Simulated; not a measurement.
Ho II, 66 electrons, occupied as [Xe] 4f(5/2: 6, 7/2: 5) 6s1.

Method: Dirac Kohn-Sham, BLYP, spin-unpolarised, spherical densities, finite nucleus; Fermi nuclear charge, rms radius 5.2022 fm; computed with a radial shooting solver on a logarithmic mesh with Libxc functionals.

Energy parts (eV):
| part | energy |
|---|---|
| total | -343623.75 |
| kinetic | 378029.94 |
| electron-nucleus | -848255.86 |
| Hartree | 134017.40 |
| exchange-correlation | -7415.22 |

Orbitals (lengths in bohr, moments of r in powers of bohr; r(max) is where P^2 peaks; r(90%) holds 90 % of the orbital's charge):
| orbital | occ. | eigenvalue (eV) | r(max) | r(90%) | <r^2> | <r> |
|---|---|---|---|---|---|---|
| 1s1/2 | 2 | -55436.08 | 0.01311 | 0.0376 | 0.0005882 | 0.02074 |
| 2s1/2 | 2 | -9272.946 | 0.07479 | 0.136 | 0.009110 | 0.08753 |
| 2p1/2 | 2 | -8827.565 | 0.05624 | 0.120 | 0.006580 | 0.07289 |
| 2p3/2 | 4 | -7970.345 | 0.06236 | 0.130 | 0.007803 | 0.08006 |
| 3s1/2 | 2 | -2075.506 | 0.2115 | 0.337 | 0.06030 | 0.2294 |
| 3p1/2 | 2 | -1880.354 | 0.1989 | 0.329 | 0.05588 | 0.2191 |
| 3p3/2 | 4 | -1701.333 | 0.2118 | 0.348 | 0.06278 | 0.2327 |
| 3d3/2 | 4 | -1366.207 | 0.1674 | 0.320 | 0.04960 | 0.2053 |
| 3d5/2 | 6 | -1327.086 | 0.1710 | 0.326 | 0.05152 | 0.2096 |
| 4s1/2 | 2 | -414.7405 | 0.4841 | 0.746 | 0.3041 | 0.5188 |
| 4p1/2 | 2 | -337.2345 | 0.4868 | 0.770 | 0.3183 | 0.5285 |
| 4p3/2 | 4 | -297.0540 | 0.5141 | 0.815 | 0.3566 | 0.5596 |
| 4d3/2 | 4 | -169.3696 | 0.5180 | 0.888 | 0.4049 | 0.5903 |
| 4d5/2 | 6 | -162.0819 | 0.5268 | 0.905 | 0.4201 | 0.6013 |
| 4f5/2 | 6 | -9.9290 | 0.5208 | 1.48 | 0.9793 | 0.8419 |
| 4f7/2 | 5 | -8.9534 | 0.5262 | 1.52 | 1.042 | 0.8634 |
| 5s1/2 | 2 | -56.6365 | 1.135 | 1.85 | 1.841 | 1.278 |
| 5p1/2 | 2 | -35.7866 | 1.241 | 2.13 | 2.381 | 1.445 |
| 5p3/2 | 4 | -30.7656 | 1.327 | 2.30 | 2.763 | 1.556 |
| 6s1/2 | 1 | -9.0008 | 3.177 | 5.33 | 15.06 | 3.656 |

The highest occupied level is 4f7/2 at -8.953 eV. For comparison, the ionisation energy in NIST's Atomic Spectra Database is 11.78 eV (semi-empirical). In exact Kohn-Sham theory the highest level is minus the ionisation energy, but local and semilocal functionals leave it too shallow, through self-interaction and a potential that decays too fast; potentials with the right tail come closer.

Beside tabulated values, note that spin-unpolarised runs miss the spin-polarisation part of the exchange energy of open shells.

Run time: the calculation behind this took 0.28 s of wall time on one thread (processor not recorded).
